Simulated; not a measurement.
Correlation energies from several functionals, in hartree. Species: Mg2+ [Ne]; Ac3+ [Rn]; Mg11+ 1s1. Method: non-relativistic Kohn-Sham, PBE, spin-polarised, spherical densities, point nucleus; computed with a radial shooting solver on a logarithmic mesh with Libxc functionals. Every spin shell is full or empty, so the densities are truly spherical. Functionals are evaluated on that one density, not self-consistently.

\begin{tabular}{lrrr}
functional & Mg2+ & Ac3+ & Mg11+ \\ \hline
PW92 & -0.81757 & -9.1867 & -0.052369 \\
PZ & -0.81459 & -9.1979 & -0.052859 \\
Wigner & -0.52803 & -4.6735 & 0 \\
PBE & -0.37381 & -5.4263 & -0.0061312 \\
LYP & -0.41156 & -4.7394 & 0 \\
AM05 & -0.73706 & -8.6727 & -0.045675 \\
OP (B88) & -0.41217 & -4.6595 & 0 \\
SCAN & -0.36468 & -5.4476 & 0 \\
B95 & -0.43463 & -6.7839 & 0 \\
Tao-Mo & -0.33765 & -5.3099 & 0 \\
\end{tabular}

Cost: 3 timed runs behind this took 0.08 to 0.43 s of wall time each, on one thread (processor not recorded).
